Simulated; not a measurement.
All-electron atom: Es IV in [Rn] 5f10. Method: scalar-relativistic Kohn-Sham, RPBE, spin-polarised, spherical densities, point nucleus; open shells are filled with parallel spins first (spin-orbit coupling, left out, can overturn this in heavy ions); computed with a radial shooting solver on a logarithmic mesh with Libxc functionals.

Radial electron density D(r) = 4 pi r^2 rho(r):

```
   r/bohr * D(r) (the largest magnitude, 199, reaches the edge; | marks zero)
0.0006925 |     *
0.0008062 |      *
0.0009461 |        *
 0.001101 |         *
 0.001292 |           *
 0.001505 |              *
 0.001766 |                *
 0.002056 |                   *
 0.002412 |                      *
 0.002808 |                          *
 0.003295 |                             *
 0.003836 |                                *
 0.004502 |                                   *
 0.005241 |                                     *
 0.006151 |                                       *
  0.00716 |                                        *
 0.008403 |                                       *
 0.009782 |                                      *
  0.01148 |                                    *
  0.01336 |                                   *
  0.01556 |                                  *
  0.01826 |                                   *
  0.02125 |                                       *
  0.02494 |                                            *
  0.02904 |                                                 *
  0.03407 |                                                     *
  0.03967 |                                                      *
  0.04655 |                                                   *
  0.05419 |                                              *
   0.0636 |                                           *
  0.07404 |                                            *
  0.08688 |                                                *
   0.1011 |                                                    *
   0.1187 |                                                   *
   0.1382 |                                             *
   0.1622 |                                    *
   0.1888 |                                 *
   0.2215 |                                    *
   0.2579 |                                       *
   0.3026 |                                   *
   0.3523 |                           *
   0.4102 |                  *
   0.4813 |              *
   0.5603 |             *
   0.6576 |            *
   0.7655 |          *
   0.8983 |       *
    1.046 |     *
    1.227 |    *
    1.429 |   *
    1.677 | *
    1.952 |*
    2.291 |*
    2.667 *
    3.129 *
    3.643 *
    4.275 *
    4.977 *
     5.84 *
```

D(r) has 4 maxima, at r = 0.00728, 0.0378, 0.107, 0.260 bohr, and minima at 0.0153, 0.0673, 0.187 bohr, inside which lie 1.82, 10.77, 30.28 electrons.

The calculation behind this took 0.41 s of wall time on one thread (processor not recorded).
